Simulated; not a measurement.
Born–Oppenheimer molecular dynamics of BH$_{7}$N$_{2}$O (11 atoms, charge 0, multiplicity 1). It starts at the highest image of a converged band. Of that band: Neighbouring images differ by up to 2.4 eV, so the band resolves the path poorly. A vibrational analysis at the climbing image gives one clearly imaginary mode, 1425i cm⁻¹: a first-order saddle point.

Computed with RKS PBE0-D4/6-31G*.

- ensemble: NVE (velocity Verlet)
- time step: 0.5 fs
- steps asked: 200
- starting velocities drawn for: 100 K
- seed: 11660

First frame:

```xyz
11
Properties=species:S:1:pos:R:3
B -0.058 0.372 -0.124
H -0.019 -0.421 1.093
N 1.149 0.421 -0.907
H 1.413 -0.416 -1.408
H 1.955 0.861 -0.487
N -1.340 0.048 -0.743
H -1.924 -0.655 -0.314
H -1.312 -0.075 -1.746
O -0.135 1.674 0.813
H -1.050 1.975 0.684
H -0.159 0.592 1.369
```

(1) How far do the bonds stretch over the last three quarters of this one trajectory? (Pairs bonded in most of those frames.)

## Answers

(1) 
| bond | mean (Å) | spread (Å) | shortest | longest |
| --- | --- | --- | --- | --- |
| B1–H2 | 1.207 | 0.009 | 1.19 | 1.22 |
| B1–N3 | 1.458 | 0.052 | 1.38 | 1.54 |
| B1–N6 | 1.430 | 0.025 | 1.39 | 1.48 |
| N3–H4 | 1.023 | 0.007 | 1.01 | 1.04 |
| N3–H5 | 1.015 | 0.007 | 1.00 | 1.03 |
| N6–H7 | 1.010 | 0.006 | 1.00 | 1.02 |
| N6–H8 | 1.013 | 0.008 | 1.00 | 1.03 |
| O9–H10 | 0.973 | 0.027 | 0.92 | 1.02 |
| O9–H11 | 0.973 | 0.034 | 0.92 | 1.03 |

Mean temperature of the second half: 1021 K. The conserved energy stayed within 0.18 meV per atom of its start (net change 0.049 meV per atom), so the integration is sound. The kinetic energy rose, since the run started high on the potential surface and went downhill. It ends in pieces (BH5N2 + H2O), so much of that is their flight and rotation, not heat. A run of 0.1 ps of so small a system gives no equilibrium averages. The orbitals stay closed-shell, which can raise the energy where a bond breaks towards radicals; this wasn't checked here.

Time of the run: 7 min on 1 thread of Arm Neoverse V2 (shared host), peak memory 0.16 GiB.
